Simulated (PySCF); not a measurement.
Geometry:
```json
{"atom": "B1", "x (Å)": "0.563", "y (Å)": "0.794", "z (Å)": "-1.548"}
{"atom": "Se2", "x (Å)": "0.463", "y (Å)": "0.654", "z (Å)": "0.514"}
{"atom": "C3", "x (Å)": "0.939", "y (Å)": "-1.200", "z (Å)": "0.785"}
{"atom": "C4", "x (Å)": "-1.441", "y (Å)": "0.470", "z (Å)": "0.789"}
{"atom": "H5", "x (Å)": "0.370", "y (Å)": "-1.817", "z (Å)": "0.077"}
{"atom": "H6", "x (Å)": "0.742", "y (Å)": "-1.493", "z (Å)": "1.825"}
{"atom": "H7", "x (Å)": "2.011", "y (Å)": "-1.287", "z (Å)": "0.568"}
{"atom": "H8", "x (Å)": "-1.832", "y (Å)": "-0.272", "z (Å)": "0.081"}
{"atom": "H9", "x (Å)": "-1.647", "y (Å)": "0.181", "z (Å)": "1.828"}
{"atom": "H10", "x (Å)": "-1.890", "y (Å)": "1.450", "z (Å)": "0.578"}
{"atom": "H11", "x (Å)": "1.764", "y (Å)": "0.724", "z (Å)": "-1.758"}
{"atom": "H12", "x (Å)": "0.086", "y (Å)": "1.897", "z (Å)": "-1.765"}
{"atom": "H13", "x (Å)": "-0.095", "y (Å)": "-0.154", "z (Å)": "-1.952"}
```

Geometry: PBE0-D3(BJ)/def2-SVP; GIAO shifts from PySCF, gas phase, non-relativistic, averaged over equivalent atoms.

At PBE0/pcSseg-1 (137 basis functions, 37 s wall time on 1 thread of an AMD EPYC, shared host):
| atoms | δ (ppm) |
| --- | --- |
| B1 | -26.3 |
| Se2 | 135.0 |
| C3/C4 | 25.1 |
| H11/H12/H13 | 1.88 |
| H5/H6/H7/H8/H9/H10 | 1.78 |

δ = σ(ref) − σ, references computed at the same level: 11B (σ = 100.73 ppm) vs BF3·OEt2; 77Se (σ = 1769.71 ppm) against Me2Se; 13C (σ = 184.41 ppm) and 1H (σ = 31.27 ppm) vs TMS.

Q: Estimate the result of repeating the calculation with KT2/pcSseg-1.

A: 
```csv
atoms,δ at KT2/pcSseg-1,change
B1,-26.7,-0.4
Se2,124.3,-10.7
C3/C4,26.3,+1.2
H11/H12/H13,1.92,+0.04
H5/H6/H7/H8/H9/H10,1.79,+0.01
```

Shifts are taken against calculated references (same method and geometry level): BF3·OEt2 for 11B (99.90 ppm); 77Se (1721.33 ppm) against Me2Se; 13C (183.22 ppm), 1H (31.18 ppm) against TMS.

The largest change is at Se2 (selenium bonded to 2 C, B). Cost: 137 basis functions, 39 s wall time on 1 thread of an AMD EPYC, shared host.

Relativistic effects, spin–orbit coupling among them, are left out; they matter for Se and for the light atoms bonded to it.
